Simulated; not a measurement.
Reaction (formal exchange of groups at a Te–B bond): `CB(N)[TeH]` + `BC` → `CB[TeH]` + `CBN`

Computed with an electronic-structure code on PBE0-D4/def2-TZVP structures; ΔE is electronic, products minus reactants. CCSD(T)/CBS is the MP2 limit (def2-TZVPP, def2-QZVPP) plus CCSD(T) − MP2 in def2-TZVPP, frozen cores. This one scheme is used for every species. Functionals use def2-TZVPP. def2 core potentials past Kr. For Te outer-core shells are correlated without core-valence functions, which leaves a few kJ/mol of doubt a bond. One conformer a species, not always the lowest.

| level | ΔE (kJ/mol) |
| --- | --- |
| PBE | -40.2 |
| CCSD/def2-TZVPP | -31.4 |
| MP2/def2-QZVPP | -28.9 |
| CCSD/CBS(def2) | -29.3 |

**Question.** What does CCSD(T)/CBS give? (Estimate.)

**Answer.** The program gave: -31.1 kJ/mol. The listed levels differ from it by -9.1, -0.3, 2.2, 1.8 kJ/mol.

Largest T1 diagnostic among the species: 0.013.

In def2-TZVPP, CCSD(T) changes the Hartree–Fock value by −8.6 kJ/mol (the triples alone add −1.8 kJ/mol) and MP2 changes it by −5.5 kJ/mol. From PBE to PBE0 (25 % exact exchange), in def2-TZVPP and without D4, ΔE moves by +4.6 kJ/mol.

CCSD(T)/CBS has its own doubt, a few kJ/mol and more with outer-core shells, so smaller differences from it don't rank the levels.

Wall times of runs on species here (7 to 10 atoms): PBE0-D4/def2-TZVPP single point (4 runs), 1.3 to 2.5 s each on 2 to 4 threads; PBE0-D4/def2-TZVP vibrational analysis (3 runs), 38 to 81 s each on 2 threads. They ran on Intel Xeon 6975P-C or Intel Xeon Platinum 8581C (where recorded). Some hosts were shared, and the program was a development build.
